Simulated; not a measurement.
Geometry (Å), basis def2-TZVP:
```xyz
6

P     -1.02027    -0.47128    -0.05348
P      1.02028     0.47111     0.05491
H     -1.51764     0.25667     1.06042
H     -1.51479     0.48948    -0.97567
H      1.52191    -0.49873     0.96367
H      1.51047    -0.24486    -1.06987
```

Output of a run of the program:

```
WARN dft: RAYON_NUM_THREADS=1 ignored (pool sized by the plan → 1); use --threads N
Functional definition: wB97X-V
integrals: 0.04 GiB planned
716 factors; their error is unknown
integrals: 0.07 GiB planned
222 factors; integrals over basis functions are off by at most 1.6e-6 eV
mean field: 0.37 GiB planned
mean field evaluation 1: about -18639.6852 eV, gradient 8.0e0 eV
mean field evaluation 2: about -18639.9971 eV, gradient 2.8e0 eV
mean field evaluation 4: about -18640.0320 eV, gradient 2.1e-1 eV
mean field evaluation 8: about -18640.0402 eV, gradient 2.1e-2 eV
mean field -18640.04023801 eV, -685.0088440740 hartree, gradient 5.8e-5 eV, S^2 0.000000; 0 other end points of the search recorded, 0 dependent functions left out
the calculation of the forces begins
reference -18640.04023637 eV, -685.0088440136 hartree; 17, 17 occupied and 81, 81 virtual orbitals, 716 factors
relax step   1: F+E_penalty+E_count = -18640.04023801 eV  Δ(F+E_penalty+E_count) = +0.000e0 eV  max|allowed force component| = 2.963e-1 eV/Å  Δτ_max = 0.0000 Å  (26 SCF iters, accepted)
these checks for a lower state are left out or cut short: starts, cluster_reference, orbital_swaps, neighbouring_geometries, increment
integrals: 0.04 GiB planned
716 factors; their error is unknown
integrals: 0.07 GiB planned
222 factors; integrals over basis functions are off by at most 1.5e-6 eV
mean field: 0.37 GiB planned
mean field evaluation 16: about -18640.0360 eV, gradient 8.1e-1 eV
mean field -18640.04588144 eV, -685.0090514661 hartree, gradient 2.5e-5 eV, S^2 0.000000; 0 other end points of the search recorded, 0 dependent functions left out
the calculation of the forces begins
reference -18640.04587980 eV, -685.0090514057 hartree; 17, 17 occupied and 81, 81 virtual orbitals, 716 factors
relax step   2: F+E_penalty+E_count = -18640.04588144 eV  Δ(F+E_penalty+E_count) = -5.643e-3 eV  max|allowed force component| = 5.895e-2 eV/Å  Δτ_max = 0.0125 Å  (28 SCF iters, accepted)
these checks for a lower state are left out or cut short: starts, cluster_reference, orbital_swaps, neighbouring_geometries, increment
integrals: 0.04 GiB planned
716 factors; their error is unknown
integrals: 0.07 GiB planned
222 factors; integrals over basis functions are off by at most 1.5e-6 eV
mean field: 0.37 GiB planned
mean field -18640.04617404 eV, -685.0090622188 hartree, gradient 2.5e-5 eV, S^2 0.000000; 0 other end points of the search recorded, 0 dependent functions left out
the calculation of the forces begins
reference -18640.04617240 eV, -685.0090621585 hartree; 17, 17 occupied and 81, 81 virtual orbitals, 716 factors
relax step   3: F+E_penalty+E_count = -18640.04617404 eV  Δ(F+E_penalty+E_count) = -2.926e-4 eV  max|allowed force component| = 2.708e-2 eV/Å  Δτ_max = 0.0137 Å  (29 SCF iters, accepted)
these checks for a lower state are left out or cut short: starts, cluster_reference, orbital_swaps, neighbouring_geometries, increment
integrals: 0.04 GiB planned
716 factors; their error is unknown
integrals: 0.07 GiB planned
222 factors; integrals over basis functions are off by at most 1.5e-6 eV
mean field: 0.37 GiB planned
mean field evaluation 32: about -18640.0389 eV, gradient 2.1e-1 eV
mean field -18640.04652954 eV, -685.0090752831 hartree, gradient 2.4e-5 eV, S^2 0.000000; 0 other end points of the search recorded, 0 dependent functions left out
the calculation of the forces begins
reference -18640.04652790 eV, -685.0090752229 hartree; 17, 17 occupied and 81, 81 virtual orbitals, 716 factors
relax step   4: F+E_penalty+E_count = -18640.04652954 eV  Δ(F+E_penalty+E_count) = -3.555e-4 eV  max|allowed force component| = 2.336e-3 eV/Å  Δτ_max = 0.0064 Å  (23 SCF iters, accepted)
integrals: 0.04 GiB planned
716 factors; their error is unknown
integrals: 0.07 GiB planned
222 factors; integrals over basis functions are off by at most 1.5e-6 eV
mean field: 0.37 GiB planned
mean field -18640.04652954 eV, -685.0090752831 hartree, gradient 2.5e-5 eV, S^2 0.000000; 1 other end points of the search recorded, 0 dependent functions left out
the calculation of the forces begins
reference -18640.04652790 eV, -685.0090752229 hartree; 17, 17 occupied and 81, 81 virtual orbitals, 716 factors
Total energy: -18640.04652790 eV, -685.0090752229 hartree
Atom 0 at    -1.007037    -0.463898    -0.052790 Å, force    -0.001224     0.001235    -0.000062 eV/Å
Atom 1 at     1.007040     0.463765     0.053900 Å, force     0.001223    -0.001185    -0.000356 eV/Å
Atom 2 at    -1.511021     0.254348     1.061189 Å, force     0.000514    -0.000568    -0.002153 eV/Å
Atom 3 at    -1.508323     0.487820    -0.976788 Å, force     0.000404    -0.000865     0.002192 eV/Å
Atom 4 at     1.515294    -0.496657     0.964994 Å, force    -0.000523     0.001060    -0.001956 eV/Å
Atom 5 at     1.504005    -0.242983    -1.070537 Å, force    -0.000395     0.000323     0.002336 eV/Å
Dipole moment:    -0.000003     0.000164    -0.001376 e Å
```

### Question
Write an input that produces this run.

### Answer
Several could match; the one computed here: 
Input:
```yaml
crystal:
  periodic: [false, false, false]
  atoms:
    - {symbol: P, position_ang: [-1.02027206, -0.47127800, -0.05348212]}
    - {symbol: P, position_ang: [1.02027508, 0.47110689, 0.05491295]}
    - {symbol: H, position_ang: [-1.51764144, 0.25666815, 1.06041507]}
    - {symbol: H, position_ang: [-1.51478581, 0.48948324, -0.97567300]}
    - {symbol: H, position_ang: [1.52191029, -0.49872576, 0.96366793]}
    - {symbol: H, position_ang: [1.51047169, -0.24485897, -1.06987245]}
basis:
  gaussian:
    orbitals: def2-TZVP
hamiltonian:
  xc: {name: wB97X-V}
relax: {f_tol: 0.003, max_steps: 100}
```
